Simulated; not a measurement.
Reactions of CH₂AlN, SMILES `N#[C][AlH2]`.

Computed with an electronic-structure code on PBE0-D4/def2-TZVP structures; ΔE is electronic, products minus reactants. CCSD(T)/CBS is the MP2 limit (def2-TZVPP, def2-QZVPP) plus CCSD(T) − MP2 in def2-TZVPP, frozen cores. Small cases extrapolate CCSD(T) itself. Functionals use def2-TZVPP. def2 core potentials past Kr. For Ge, Se, Sn outer-core shells are correlated without core-valence functions, which leaves a few kJ/mol of doubt a bond. Scalar relativity is left out up to krypton. One conformer a species, not always the lowest. Close contacts that the SMILES don't draw, and that count in the energies: Al···F 2.08 Å in `C=C(F)[SiH2][O][AlH2]`.

```
                                                         reaction  HF/CBS(def2) (kcal/mol)  PBE-D4 (kcal/mol)  MP2/CBS(def2) (kcal/mol)  B2PLYP (kcal/mol)  CCSD(T)/CBS(def2) (kcal/mol)
    `N#[C][AlH2]` + `N#[C][GeH3]` → `N#[C][GeH2][C]#N` + `[AlH3]`                     17.3               15.9                      16.6               16.6                          16.7
`N#[C][AlH2]` + `C=C(F)[SiH2]O` → `C=C(F)[SiH2][O][AlH2]` + `C#N`                    -24.9              -24.4                     -27.2              -25.9                         -27.3
            `N#[C][AlH2]` + `CO[SiH3]` → `CO[SiH2][AlH2]` + `C#N`                     23.4               14.7                      21.3               20.3                          19.1
  `N#[C][AlH2]` + `[BH2][SnH2][OH]` → `[OH][SnH2][AlH2]` + `BC#N`                     -5.8              -10.7                      -6.2               -7.5                          -6.4
                     `N#[C][AlH2]` + H₂Se → `[AlH2][SeH]` + `C#N`                    -11.7              -14.5                     -14.4              -12.8                         -13.8
             `N#[C][AlH2]` + `C=CCC` → `CC/C=[CH]/[AlH2]` + `C#N`                     17.1               12.8                      14.3               14.9                          14.4
                          `N#[C][AlH2]` + H₂O → `N#CO` + `[AlH3]`                     38.0               33.1                      42.9               38.0                          41.2
                            `N#[C][AlH2]` + H₂ → `[AlH3]` + `C#N`                     10.5               13.0                      15.3               13.2                          13.9
```

Largest T1 diagnostic: 0.014, for `N#CO`.

Extrapolated directly: `N#[C][AlH2]` + H₂O → `N#CO` + `[AlH3]`; `N#[C][AlH2]` + H₂ → `[AlH3]` + `C#N`.

Wall times of runs on species here (2 to 14 atoms): PBE-D4/def2-TZVPP single point (19 runs), 0.1 to 4 s each on 2 to 4 threads; PBE0-D4/def2-TZVPP single point (19 runs), 0.05 to 4.8 s each on 2 to 4 threads; CCSD(T)/def2-QZVPP single point (8 runs), 0.15 to 38 s each on 2 threads, plus one NVIDIA H100 GPU for one of the runs; PBE0-D4/def2-TZVP relaxation (19 runs), 0.15 to 75 s each on 2 to 4 threads; MP2/def2-QZVPP single point (11 runs), 6 to 45 s each on 2 to 4 threads; PBE0-D4/def2-TZVP vibrational analysis (16 runs), 0.15 s to 3.5 min each on 2 to 4 threads. They ran on various AMD EPYC, Arm Neoverse and Intel Xeon processors (where recorded). Some hosts and some GPUs were shared, and the program was a development build.
